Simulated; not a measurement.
# A geometry optimisation of C3H6OZn with PBE-D3(BJ)/def2-SVP

The starting geometry of this gas-phase singlet was optimised with GFN2-xTB.

```
atom    x (Å)    y (Å)    z (Å)
   C  -0.0889   0.7821   0.2940
   C  -0.1296  -0.7212   0.2317
   C  -1.3045  -1.4009  -0.2359
   O   0.8492  -1.3959   0.6179
  Zn  -0.7067  -2.6362   1.3016
   H   0.0498   1.1698  -0.7141
   H   0.7385   1.1137   0.9157
   H  -1.0261   1.1727   0.6815
   H  -1.0528  -2.0654  -1.0633
   H  -2.1372  -0.7617  -0.5069
   H  -0.4212  -3.3058   2.5940
```

Question: Predict what it relaxes into with PBE-D3(BJ)/def2-SVP.

Answer: A bond breaks, giving a structure given below by its coordinates. Contacts that open: O4–Zn5 (2.10 → 2.50 Å).

The energy falls by 0.28 eV over 16 steps:

```tsv
step	E − E(last) (eV)
1	0.283
3	0.066
4	0.049
6	0.017
8	0.005
9	0.004
11	0.001
13	0.000
14	0.000
16	0.000
```

Final geometry (Å):

```xyz
11

C    -0.0593    0.8984    0.1718
C    -0.0260   -0.6046    0.3283
C    -1.1825   -1.4397   -0.0964
O     0.9514   -1.1735    0.8494
Zn   -0.8872   -2.7901    1.3398
H    -0.1808    1.1705   -0.8972
H     0.8630    1.3515    0.5788
H    -0.9446    1.3102    0.7005
H    -0.8959   -2.0041   -1.0120
H    -2.1314   -0.9052   -0.2896
H    -0.7359   -3.8623    2.4428
```

Frequencies at the end are all real (lowest 68 cm⁻¹). Run with an electronic-structure code, 32 s on 2 threads of Arm Neoverse V1, on a shared host.
